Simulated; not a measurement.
A geometry optimisation was started from the structure below. SbBr3, multiplicity 1.

```xyz
4

Sb     0.0228    -0.0136     0.9866
Br     0.4975    -2.1361    -0.3541
Br     1.5690     1.5212    -0.3258
Br    -2.0893     0.6285    -0.3067
```
Charge 0, spin multiplicity 1.

Question: Where does a relaxation with PBE0/def2-TZVP with def2 ECPs, unrestricted take it?

Answer: After 5 energy evaluations the energy has fallen by 1.64 kcal/mol and the intended bonds are there, in a shape that is pyramidal, angles summing to 296°. The end point (C3v): minimum.

Final geometry:
Bonds (Å): Sb1–Br2 2.499, Sb1–Br3 2.499, Sb1–Br4 2.499; angles (°): Br2–Sb1–Br3 98.7, Br2–Sb1–Br4 98.7, Br3–Sb1–Br4 98.7.

No other multiplicity that converged ends lower. At the end point <S²> = 0.00. Spin–orbit coupling is left out, which matters for heavy atoms. Bonds are judged by distance (1.2 times the sum of covalent radii, 1.32 for bridging hydrogen, 1.5 where pieces are held stiffly; atoms across a flat four-ring of two O, N, S or halogen bridges, and doubly bridged s-block atoms, are not joined).
